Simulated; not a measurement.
Sg, configuration [Rn] 5f14 6d4 7s2 (the NIST ground configuration).

Calculated with a radial shooting solver on a logarithmic mesh with Libxc functionals: scalar-relativistic Kohn-Sham, PBEsol, spin-polarised, spherical densities, finite nucleus; open shells are filled with parallel spins first (spin-orbit coupling, left out, can overturn this in heavy ions); Fermi nuclear charge, rms radius 5.97 fm (estimated from 0.836 A^(1/3) + 0.57 fm).

Energy parts (eV):
| part | energy |
|---|---|
| total | -1100574.67 |
| kinetic | 1394042.40 |
| electron-nucleus | -2877479.63 |
| Hartree | 399333.09 |
| exchange-correlation | -16470.52 |

Orbitals (lengths in bohr, moments of r in powers of bohr; <r^-3> diverges for s and p1/2; r(max) is where P^2 peaks):
orbital	occ.	eigenvalue (eV)	<r^4>	<r^-3>	r(max)
1s up	1	-165649.0	8.806e-08	-	0.006079
1s down	1	-165649.0	8.806e-08	-	0.006079
2s up	1	-32834.43	0.00001113	-	0.03814
2s down	1	-32834.35	0.00001113	-	0.03814
2p up	3	-25598.81	0.00001217	89180	0.03433
2p down	3	-25598.74	0.00001217	89180	0.03433
3s up	1	-8655.099	0.0003930	-	0.1094
3s down	1	-8655.076	0.0003930	-	0.1094
3p up	3	-6706.731	0.0005382	22910	0.1161
3p down	3	-6706.708	0.0005382	22910	0.1161
3d up	5	-5379.214	0.0004272	2178	0.09577
3d down	5	-5379.168	0.0004272	2178	0.09577
4s up	1	-2386.791	0.007448	-	0.2425
4s down	1	-2386.734	0.007448	-	0.2425
4p up	3	-1754.547	0.01139	6479	0.2668
4p down	3	-1754.495	0.01139	6478	0.2668
4d up	5	-1248.781	0.01389	576.1	0.2693
4d down	5	-1248.718	0.01388	576.1	0.2693
4f up	7	-757.5567	0.01323	134.5	0.2282
4f down	7	-757.4989	0.01323	134.5	0.2282
5s up	1	-578.4779	0.1137	-	0.4874
5s down	1	-578.3445	0.1138	-	0.4874
5p up	3	-371.5810	0.2007	1765	0.5516
5p down	3	-371.4673	0.2006	1764	0.5516
5d up	5	-192.8579	0.3666	134.7	0.6104
5d down	5	-192.7432	0.3655	134.8	0.6104
5f up	7	-29.5398	1.503	19.66	0.7037
5f down	7	-29.1642	1.427	19.86	0.7032
6s up	1	-90.6403	2.449	-	0.9986
6s down	1	-89.9090	2.391	-	0.9966
6p up	3	-40.7666	6.829	289.0	1.221
6p down	3	-39.2756	6.579	297.6	1.214
6d up	4	-4.4192	81.57	8.922	1.748
6d down	0	-2.3601	131.0	8.530	1.732
7s up	1	-7.5018	149.1	-	2.510
7s down	1	-5.6811	195.7	-	2.572

The highest occupied level is 6d up at -4.419 eV. Spin moment in Bohr magnetons: 4. The electron density at the nucleus is 2.338e+07 e/bohr^3 (large components only). The density falls to 0.001 e/bohr^3 at r = 4.78 bohr.

Cost: the calculation behind this took 0.53 s on one thread (processor not recorded).
